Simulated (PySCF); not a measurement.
## Finite-field polarisability of Pd (palladium, neutral)

[Kr] 4d10, closed-shell 1S. Calculation: PySCF 2.14, in aug-cc-pVTZ-PP with one added diffuse shell each of s, p, d, f, g type with ECP28MDF (7s7p6d4f3g, 113 functions); scalar relativity through the core potential. Frozen: 4s2 4p6. Energy changes in a uniform field (μhartree):

| axis | F (au) | HF | MP2 | CCSD | CCSD(T) |
| --- | --- | --- | --- | --- | --- |
| x | 0.0031 | -101.260 | -129.237 | -114.954 | -124.506 |
| x | 0.0062 | -405.616 | -518.216 | -460.770 | -499.365 |

Problem. Derive α along x at CCSD(T) from the two fields.

Solution. With ΔE = −αF²/2 − γF⁴/24, α = −(16 ΔE(F) − ΔE(2F))/(6F²) = 25.89 bohr³.

Problem. And the mean polarisability at each level?

Solution. HF 21.06, MP2 26.87, CCSD 23.91, CCSD(T) 25.89 bohr³. Reference: 26.14 ± 0.1 bohr³ (recommended; Schwerdtfeger and Nagle, table of static dipole polarizabilities (2023 update)).

The same two fields give the second hyperpolarisability, to two digits from the fit; its basis error is larger: HF 12000, MP2 27000, CCSD 21000, CCSD(T) 29000 au.

Time and hardware: the PySCF run behind this took 1.9 min of wall time on one thread of Arm Neoverse V1. The host was shared with other jobs. Work shared with other runs, such as the integrals, isn't counted.
